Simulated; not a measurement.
Results of a calculation; reference values are marked as such.
Species: the uranium ion U31+. Configuration: [Kr] 4d10 4f14 5s1.

Code: a radial shooting solver on a logarithmic mesh with Libxc functionals. Model: Dirac Kohn-Sham, BLYP, spin-unpolarised, spherical densities, finite nucleus; Fermi nuclear charge, rms radius 5.8571 fm.

Energy parts (eV):
total: -751795.66
kinetic: 921118.82
electron-nucleus: -1883247.83
Hartree: 222445.45
exchange-correlation: -12112.11

Orbitals (lengths in bohr, moments of r in powers of bohr; <r^-3> diverges for s and p1/2):
| orbital | occ. | eigenvalue (eV) | <r^-3> | <r> | <r^4> | <1/r> | small-component weight |
|---|---|---|---|---|---|---|---|
| 1s1/2 | 2 | -116585.7 | - | 0.01366 | 1.963e-07 | 122.4 | 1.27e-01 |
| 2s1/2 | 2 | -22514.71 | - | 0.05653 | 0.00002659 | 30.98 | 3.00e-02 |
| 2p1/2 | 2 | -21770.76 | - | 0.04574 | 0.00001516 | 30.96 | 3.02e-02 |
| 2p3/2 | 4 | -17939.09 | 35380 | 0.05596 | 0.00002863 | 22.80 | 2.55e-02 |
| 3s1/2 | 2 | -6338.608 | - | 0.1470 | 0.0009405 | 11.29 | 1.03e-02 |
| 3p1/2 | 2 | -5995.353 | - | 0.1380 | 0.0007952 | 11.21 | 1.03e-02 |
| 3p3/2 | 4 | -5109.507 | 8808 | 0.1563 | 0.001262 | 9.051 | 8.93e-03 |
| 3d3/2 | 4 | -4558.143 | 1570 | 0.1347 | 0.0007959 | 8.957 | 8.83e-03 |
| 3d5/2 | 6 | -4377.807 | 1208 | 0.1401 | 0.0009085 | 8.520 | 8.49e-03 |
| 4s1/2 | 2 | -2244.067 | - | 0.3173 | 0.01842 | 4.884 | 3.81e-03 |
| 4p1/2 | 2 | -2087.803 | - | 0.3149 | 0.01857 | 4.782 | 3.72e-03 |
| 4p3/2 | 4 | -1851.383 | 2389 | 0.3496 | 0.02771 | 4.047 | 3.21e-03 |
| 4d3/2 | 4 | -1599.963 | 403.1 | 0.3442 | 0.02809 | 3.881 | 3.02e-03 |
| 4d5/2 | 6 | -1555.600 | 302.9 | 0.3542 | 0.03124 | 3.731 | 2.89e-03 |
| 4f5/2 | 6 | -1225.725 | 76.66 | 0.3372 | 0.02932 | 3.494 | 2.58e-03 |
| 4f7/2 | 8 | -1213.722 | 71.92 | 0.3419 | 0.03074 | 3.439 | 2.53e-03 |
| 5s1/2 | 1 | -1080.612 | - | 0.6093 | 0.2319 | 2.406 | 1.53e-03 |
| 5p1/2 | 0 | -1013.516 | - | 0.6213 | 0.2545 | 2.331 | 1.47e-03 |
| 5p3/2 | 0 | -937.8118 | 791.0 | 0.6718 | 0.3457 | 2.078 | 1.33e-03 |
| 6s1/2 | 0 | -650.8720 | - | 1.007 | 1.664 | 1.436 | 8.13e-04 |

The highest occupied level is 5s1/2 at -1080.6 eV. For comparison, the ionisation energy in NIST's Atomic Spectra Database is 1110 eV (theoretical). In exact Kohn-Sham theory the highest level is minus the ionisation energy; the functional's error, spin-orbit coupling or QED terms that a run lacks, the filling of open shells and the uncertainty of a tabulated value can all part the two. The electron density at the nucleus is 6.131e+06 e/bohr^3. The density falls to 0.001 e/bohr^3 at r = 1.26 bohr. Summed over all electrons, <r^2> = 5.159 bohr^2, which gives a Langevin (diamagnetic) susceptibility term of -4.09 x 10^-6 cm^3/mol.

Beside tabulated values, note that spin-unpolarised runs miss the spin-polarisation part of the exchange energy of open shells.

Run time: the calculation behind this took 0.12 s of wall time on one thread (processor not recorded).
